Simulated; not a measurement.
**Worked example: the step energy**

An elementary step of C₂H₁₀ClNSi, singlet (SiH₃Cl ([SiH3][Cl]) + C₂H₇N (CNC) → C₂H₈ClNSi (CN(C)[SiH2]Cl) + H₂; Si–H, H–N broken or loosened, Si–N, H–H formed or tightened). “Start” and “end” are the PBE0-D4/def2-TZVP structures reached by relaxing down either side of its saddle point, with the molecules still in contact.

Program: an electronic-structure code. Basis: def2-TZVPP and def2-QZVPP. Cores are frozen in the correlated methods.

Energies in eV:

| quantity | end | start |
| --- | --- | --- |
| Hartree–Fock, triple zeta (X = 3) | -24069.92540 | -24069.74446 |
| Hartree–Fock, quadruple zeta (X = 4) | -24070.72253 | -24070.52373 |
| MP2 correlation, X = 3 | -24.79722 | -24.86385 |
| MP2 correlation, X = 4 | -26.64248 | -26.70511 |
| CCSD(T) correlation, X = 3 | -27.63521 | -27.75833 |

(1) Work out the step energy at the basis limit: extrapolate Hartree–Fock as E(X) = E∞ + A exp(−7.88 √X) and the MP2 correlation as E(X) = E∞ + B X^−2.97 (the exponents that Neese and Valeev fitted for def2-TZVPP and QZVPP), then add CCSD(T) − MP2 in triple zeta.

T1 diagnostic: at most 0.011.

Results:

(1) Each step is linear, so take the differences first (end − start): Hartree–Fock -0.18094 (X = 3) and -0.19880 (X = 4); MP2 correlation 0.06663 and 0.06263; CCSD(T) correlation 0.12312.
Two points give E∞ = E(4) + w [E(4) − E(3)], with w = 1/(exp(7.88 (2 − √3)) − 1) = 0.1377 for Hartree–Fock and w = 1/((4/3)^2.97 − 1) = 0.7407 for the correlation.
Hartree–Fock: -0.19880 + 0.1377 × (-0.01786) = -0.2013 eV.
MP2 correlation: 0.06263 + 0.7407 × (-0.00400) = 0.0597 eV.
CCSD(T) − MP2: 0.12312 − 0.06663 = 0.0565 eV.
Sum: -0.2013 + 0.0597 + 0.0565 = -0.0851 eV, or -1.96 kcal/mol. Plain CCSD(T) in triple zeta gives -0.0578 eV, so the larger basis shifts the result by -0.0273 eV.

Labels in which every atom is bracketed show which atoms are joined, not bond orders.

For scale, one of the runs: CCSD(T)/def2-TZVPP, 317 basis functions, launched by `dft run in.yaml --threads 8 --pin off --events-out ev --progress --plain --max-ram 19148MiB`. Time: 3.6 min of wall clock on 8 CPU threads of an Arm Neoverse V2; the host was shared. Peak host memory: 12 GiB.
